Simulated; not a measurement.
# Abstraction of H: SiH2(NH2)2 + SiH(CC)F2 → SiH2(NH)(NH2) + C2H2F2Si

Species: SiH2(NH2)2, singlet; SiH(CC)F2, doublet; SiH2(NH)(NH2), doublet; C2H2F2Si `C#C[SiH](F)F`, singlet. A radical takes H: the energy is the difference in strength between the N–H bond broken and the C–H bond made.

Shapes, held fixed at every level: PBE0-D4/def2-TZVP. Flexible molecules stand in one conformer, not always the lowest. Programs: an electronic-structure code. The zero-point and thermal change to 298 K, harmonic and unscaled (PBE0-D4/def2-TZVP), is -7.1 kJ/mol.

```csv
level,kind,ΔH(298 K) (kJ/mol),core time (sum over the molecules)
HF/def2-TZVPP,Hartree–Fock,-84.7,–
SPW92/def2-TZVPP,LDA,-89.1,32 s
PBE-D4/def2-TZVPP,GGA,-98.7,57 s
PBE0-D4/def2-TZVPP,global hybrid,-99.0,48 s
r2SCAN0-D4/def2-TZVPP,global hybrid,-95.9,77 s
wB97X-V/def2-TZVPP,range-separated hybrid,-105.9,2.5 min
B2PLYP/def2-TZVPP,double hybrid,-102.4,73 s
```

B2PLYP/def2-TZVPP gives ΔH(298 K) = -102.4 kJ/mol; the levels span -105.9 to -84.7. The median of the levels is -98.7. No measured value is set beside it here. Spin contamination: SiH(CC)F2 (⟨S²⟩ up to 1.18). Open shells run unrestricted. Core time is wall time times threads, on shared x86 and Arm servers, and rough.

Cost: 32 timed runs behind this (inputs of 6 to 9 atoms) needed 1.2 s to 2 min of wall time each (median 7 s), on 2 to 4 threads of AMD EPYC 7R13 (where recorded), plus one NVIDIA H100 GPU for 2 of the runs. Some hosts and some GPUs were shared with other jobs. The program was a development build.
